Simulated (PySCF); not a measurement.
(3E)-2-fluoropenta-1,3-diene (C5H7F), SMILES C(/C(F)=C)=C\C. Atoms are numbered in the order given.

```xyz
13

C     -0.8344    -2.2302     0.0000
C     -0.0731    -1.1242     0.0000
F      1.2691    -1.2539     0.0000
C     -0.5375     0.2501     0.0000
C      0.2807     1.3211     0.0000
C     -0.1727     2.7402     0.0000
H     -1.9212    -2.1400     0.0000
H     -0.3767    -3.2208     0.0000
H     -1.6259     0.3814     0.0000
H      1.3626     1.1394     0.0000
H      0.2156     3.2799    -0.8815
H     -1.2699     2.8235     0.0000
H      0.2156     3.2799     0.8815
```
Charge 0, spin multiplicity 1.

Geometry optimised at r2SCAN-D4/def2-SVP. The values are those of a single conformer.

Two levels are set side by side: PBE/pcSseg-1 (PySCF) and PBE0/pcSseg-1 (PySCF). GIAO shifts against CFCl3 (¹⁹F), TMS (¹H), TMS (¹³C) at the same level; non-relativistic, no solvent, atoms listed together averaged. Differences are taken from unrounded values.

```
quantity               PBE
------------------  ------
δ(¹³C) of C1 (ppm)    96.6
δ(¹³C) of C2 (ppm)   173.6
δ(¹⁹F) of F3 (ppm)  -129.2
δ(¹³C) of C4 (ppm)   131.7
δ(¹³C) of C5 (ppm)   138.0
δ(¹³C) of C6 (ppm)    24.3
δ(¹H) of H9 (ppm)     6.10
δ(¹H) of H10 (ppm)    6.52
```

Question: These are the PBE values. What does PBE0 give? (The exact figures need the calculation; the answer reports its results.)

Answer: 
```csv
quantity,PBE0,PBE minus PBE0
δ(¹³C) of C1 (ppm),99.4,-2.8
δ(¹³C) of C2 (ppm),174.0,-0.4
δ(¹⁹F) of F3 (ppm),-118.5,-10.7
δ(¹³C) of C4 (ppm),132.7,-1.0
δ(¹³C) of C5 (ppm),140.9,-3.0
δ(¹³C) of C6 (ppm),23.3,1.0
δ(¹H) of H9 (ppm),6.17,-0.07
δ(¹H) of H10 (ppm),6.60,-0.09
```

Rough cost on one machine, each run with all the roots and properties that it gave: PBE0 against PBE within a factor of 2.
